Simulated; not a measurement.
The numbers below are computed, except where a source is named.
Question: Species: Fl. Configuration: [Rn] 5f14 6d10 7s2 7p2 (a chosen configuration; the ground configuration is not known). Code: a radial shooting solver on a logarithmic mesh with Libxc functionals. Model: scalar-relativistic Kohn-Sham, LDA (Slater exchange, VWN5 correlation), spin-polarised, spherical densities, finite nucleus; open shells are filled with parallel spins first (spin-orbit coupling, left out, can overturn this in heavy ions); Fermi nuclear charge, rms radius 6.1 fm (estimated from 0.836 A^(1/3) + 0.57 fm). Some entries of the table are withheld. Estimate them.

orbital,occ.,eigenvalue (eV),r(max) (bohr),<1/r> (bohr^-1)
1s up,1,-201681.3,0.005014,196.1
1s down,1,-201681.3,0.005014,196.1
2s up,1,-41431.59,0.03310,46.29
2s down,1,-41431.58,0.03310,46.29
2p up,3,-30726.83,0.03108,32.16
2p down,3,-30726.82,0.03108,32.16
3s up,1,-11154.79,0.09621,16.40
3s down,1,-11154.79,0.09621,16.40
3p up,3,-8306.975,0.1055,12.60
3p down,3,-8306.969,0.1055,12.60
3d up,5,-6640.390,0.08758,11.29
3d down,5,-6640.385,0.08758,11.29
4s up,1,-3215.629,0.2134,7.155
4s down,1,-3215.621,0.2134,7.155
4p up,3,-2294.923,0.2407,5.738
4p down,3,-2294.914,0.2407,5.738
4d up,5,-1661.844,0.2437,5.120
4d down,5,-1661.835,0.2437,5.120
4f up,7,-1082.616,0.2048,4.754
4f down,7,-1082.608,0.2048,4.754
5s up,1,-850.9683,0.4241,3.403
5s down,1,-850.9541,0.4241,3.403
5p up,3,-542.0943,0.4888,2.753
5p down,3,-542.0794,0.4888,2.753
5d up,5,-309.7578,0.5371,2.353
5d down,5,-309.7388,0.5371,2.353
6s up,1,-162.7982,0.8342,1.563
6s down,1,-162.7618,0.8342,1.563
5f up,7,-98.4731,0.5885,1.926
5f down,7,-98.4481,0.5885,1.926
6p up,3,-77.7361,1.015,1.198
6p down,3,-77.6941,1.015,1.198
6d up,5,-17.3401,1.295,0.8365
6d down,5,-17.1274,1.293,0.8421
7s up,1,-15.9071,1.890,(1)
7s down,1,-15.3006,1.878,(2)
7p up,2,-3.7887,(3),0.3543
7p down,0,-2.8559,(4),0.3491

Answer: 
(1) 7s up <1/r> (bohr^-1): 0.5877
(2) 7s down <1/r> (bohr^-1): 0.5952
(3) 7p up r(max) (bohr): 2.843
(4) 7p down r(max) (bohr): 2.814

Timing: the calculation behind this took 0.42 s of wall time on one thread (processor not recorded).
